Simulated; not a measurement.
Reactions of C₂H₅AlCl₂ (`[AlH2][CH2]C(Cl)Cl`).

Calculated with an electronic-structure code (gas phase, PBE0-D4/def2-TZVP geometries, no zero-point term in ΔE). CCSD(T)/CBS is the MP2 limit (def2-TZVPP, def2-QZVPP) plus CCSD(T) − MP2 in def2-TZVPP, frozen cores. This one scheme is used for every species, atoms too. Functionals use def2-TZVPP. Open shells (•) are unrestricted, without spin–orbit coupling. Spin–orbit coupling would lower the free atoms: a little for Al, C, Cl. def2 core potentials past Kr. Bonds to I are less sure, by a few kJ/mol each and by 10 to 20 or more in all where they break to atoms, as the def2 sets lack core-valence functions. One conformer a species, not always the lowest. Close contacts that the SMILES don't draw, and that count in the energies: Cl···Al 2.53 Å in `[AlH2][CH2]C(Cl)Cl`; Al···F 2.01 Å in `FC[SiH2][NH][AlH2]`.

| reaction | ωB97X-V (eV) | B2PLYP (eV) | MP2/CBS(def2) (eV) | CCSD(T)/CBS(def2) (eV) |
| --- | --- | --- | --- | --- |
| `[AlH2][CH2]C(Cl)Cl` + CH₃OH → `CO[CH2][AlH2]` + `ClCCl` | 0.85 | 0.83 | 1.04 | 0.94 |
| `[AlH2][CH2]C(Cl)Cl` + `N[SiH2]CF` → `FC[SiH2][NH][AlH2]` + `CC(Cl)Cl` | -1.22 | -1.23 | -1.26 | -1.27 |
| `[AlH2][CH2]C(Cl)Cl` + `[CH2]1[NH][AlH]1` → `[AlH2][N]1[CH2][AlH]1` + `CC(Cl)Cl` | -0.98 | -1.06 | -1.03 | -1.00 |
| `[AlH2][CH2]C(Cl)Cl` + `N[SiH2]O[SiH3]` → `[AlH2][NH][SiH2]O[SiH3]` + `CC(Cl)Cl` | -0.97 | -1.03 | -1.00 | -1.00 |
| `[AlH2][CH2]C(Cl)Cl` → Al• + 2 C• + 2 Cl• + 5 H• | 33.66 | 32.96 | 34.17 | 33.55 |
| `[AlH2][CH2]C(Cl)Cl` + H₂ → `CC(Cl)Cl` + `[AlH3]` | -0.08 | -0.12 | 0.04 | -0.04 |
| `[AlH2][CH2]C(Cl)Cl` + `BO` → `BO[CH2][AlH2]` + `ClCCl` | 1.00 | 0.97 | 1.19 | 1.07 |
| `[AlH2][CH2]C(Cl)Cl` + `NB(O)F` → `OB(F)[NH][AlH2]` + `CC(Cl)Cl` | -0.95 | -1.01 | -0.96 | -0.96 |
| `[AlH2][CH2]C(Cl)Cl` + HI → `[AlH2][I]` + `CC(Cl)Cl` | -1.50 | -1.55 | -1.61 | -1.54 |
| `[AlH2][CH2]C(Cl)Cl` + H₂O → `OC(Cl)Cl` + `[CH3][AlH2]` | 0.41 | 0.38 | 0.63 | 0.55 |

Largest T1 diagnostic: 0.018, for Al•.

Wall times of runs on species here (2 to 13 atoms): PBE0-D4/def2-TZVPP single point (22 runs), 0.05 to 5.5 s each; wB97X-V/def2-TZVPP single point (22 runs), 0.15 to 12 s each; CCSD(T)/def2-QZVPP single point (9 runs), 0.15 s to 6.2 min each; MP2/def2-QZVPP single point (13 runs), 7.5 to 37 s each; CCSD(T)/def2-TZVPP single point (22 runs), 0.1 s to 7.8 min each; PBE0-D4/def2-TZVP vibrational analysis (20 runs), 0.15 s to 3.2 min each. They ran on 2 to 4 threads of various Arm Neoverse and Intel Xeon processors (where recorded). Some hosts were shared, so the times are rough. The program was a development build.
